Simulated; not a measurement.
Program: an electronic-structure code.

Input file:

```yaml
accuracy: low
crystal:
  lattice:
    - [8.16, 0.0, 0.0]
    - [0.0, 5.769991, 0.0]
    - [0.0, 0.0, 15.327494]
  atoms:
    - { symbol: Au, position: [0.25, 0.25, 0.0652422] }
    - { symbol: Au, position: [0.75, 0.25, 0.0652422] }
    - { symbol: Au, position: [0.25, 0.75, 0.0652422] }
    - { symbol: Au, position: [0.75, 0.75, 0.0652422] }
    - { symbol: Au, position: [-0.00504667, 0.00149365, 0.14934726] }
    - { symbol: Au, position: [0.50312235, -0.01621684, 0.15013779] }
    - { symbol: Au, position: [0.0158907, 0.50118337, 0.16585243] }
    - { symbol: Au, position: [0.4951383, 0.49340789, 0.16225416] }
    - { symbol: Au, position: [0.24280964, 0.22805847, 0.28689189] }
    - { symbol: Au, position: [0.71933822, 0.25361189, 0.25568821] }
    - { symbol: Au, position: [0.18551038, 0.76963347, 0.31837483] }
    - { symbol: Au, position: [0.74904354, 0.73948979, 0.2500961] }
    - { symbol: Au, position: [-0.06185612, 0.05460237, 0.35736176] }
    - { symbol: Au, position: [0.47215448, -0.03775433, 0.3513302] }
    - { symbol: Au, position: [-0.05678136, 0.5242245, 0.37099694] }
    - { symbol: Au, position: [0.48293606, 0.49108439, 0.3649262] }
basis:
  ecutwfc: 420.0
kpoints:
  mp_grid: { grid: [2, 2, 1] }
hamiltonian:
  xc: pbe
  pseudopotentials: { kind: paw, paw: { folder: soft_1 } }
scf:
  occupations: { method: fermi_dirac, width: 0.15 }
  lower_state_search: "off"
  max_iter: 98
md:
  timestep: 4.5
  n_steps: 25
  ensemble: nve
  temperature: 1350.0
  initial_velocities: maxwell_boltzmann
  seed: 681058
  constraints: [{ sites: [0, 1, 2, 3] }]
  temperature_schedule: [{ n_steps: 10, end_temperature: 100.0 }]
```

Command:

```bash
$ dft run input.yaml --threads 4 --pin off --max-ram 10240MiB --backend cpu --events-out ev --progress --plain --runs-dir out
```

Does this input run?

The input was rejected before any iteration.

```
Error: invalid value for `md.temperature_schedule`: only applies to ensemble: nvt_langevin, nvt_nose_hoover or npt_langevin, whose set-point it moves — drop it or switch ensemble
```

Timing: the PBE dynamics run behind this (16 atoms in its input) lasted 0.1 s of wall time on 4 threads of AMD EPYC 7R43 (Zen 3), with a peak memory of 0.11 GiB. The host was shared, and the program was a development build.
